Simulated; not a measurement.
Reactions of C₂H₃AlF₂O (`C=[C](O)[Al]([F])[F]`).

Program: an electronic-structure code. Geometries: PBE0-D4/def2-TZVP. ΔE: electronic, gas phase. CCSD(T)/CBS is the MP2 limit (def2-TZVPP, def2-QZVPP) plus CCSD(T) − MP2 in def2-TZVPP, frozen cores. This one scheme is used for every species. DFT in def2-TZVPP. B3LYP here is the variant with VWN-RPA as its local correlation; programs differ in this. For Ga, Se outer-core shells are correlated without core-valence functions, which leaves a few kJ/mol of doubt a bond. Scalar relativity is left out up to krypton. Each species was taken in one conformer, which may not be the lowest.

```csv
reaction,B2PLYP (kcal/mol),B3LYP-D4 (kcal/mol)
`C=[C](O)[Al]([F])[F]` + `O[B-]1(O)OC(C(F)(F)F)=CC(C(F)(F)F)=[O+]1` → `FC(F)(F)C1=CC(C(F)(F)F)=[O+][Al-]([F])([F])[O]1` + `C=C(O)B(O)O`,-47.2,-47.6
`C=[C](O)[Al]([F])[F]` + `CCO` → `[CH3][Al]([F])[F]` + `C=C(O)CO`,-7.2,-7.0
`C=[C](O)[Al]([F])[F]` + `C=[CH][AlH2]` → `C=[CH][Al]([F])[F]` + `C=[C](O)[AlH2]`,-1.0,-1.0
`C=[C](O)[Al]([F])[F]` + `FB[SeH]` → `[F][Al]([F])[SeH]` + `C=C(O)BF`,-15.4,-15.1
`C=[C](O)[Al]([F])[F]` + `CNC(C)C` → `CC(C)[NH][Al]([F])[F]` + `C=C(C)O`,-34.2,-33.6
`C=[C](O)[Al]([F])[F]` + NH₃ → `C=C(N)O` + `[F][AlH][F]`,6.0,6.1
`C=[C](O)[Al]([F])[F]` + `C=COCC` → `CC[O][Al]([F])[F]` + `C=CC(=C)O`,-39.4,-38.7
`C=[C](O)[Al]([F])[F]` + `C[Si](C)(C)[GaH2]` → `C[Si](C)(C)[Al]([F])[F]` + `C=[C](O)[GaH2]`,2.1,2.5
`C=[C](O)[Al]([F])[F]` + CH₃NH₂ → `C=C(O)NC` + `[F][AlH][F]`,1.9,1.6
`C=[C](O)[Al]([F])[F]` + `C#CF` → `[F][Al]([F])[F]` + `C#CC(=C)O`,-71.7,-69.4
```

**Question.** Give the CCSD(T)/CBS values in the same order. (An estimate is asked.)

**Answer.** The program gave: -46.9, -7.3, -1.2, -15.8, -34.2, 7.6, -40.0, 1.7, 2.7, -73.1 kcal/mol.

Largest T1 diagnostic: 0.015, for `O[B-]1(O)OC(C(F)(F)F)=CC(C(F)(F)F)=[O+]1`.

Wall times of runs on species here (4 to 19 atoms): PBE0-D4/def2-TZVPP single point (30 runs), 0.35 to 6.5 s each on 2 to 11 threads, plus one NVIDIA H100 GPU for 5 of the runs; PBE0-D4/def2-TZVP vibrational analysis (22 runs), 7.5 s to 3.7 min each on 2 to 4 threads, plus one NVIDIA H100 GPU for one of the runs. They ran on various AMD EPYC, Arm Neoverse and Intel Xeon processors (where recorded). Some hosts and some GPUs were shared with other jobs. The program was a development build.
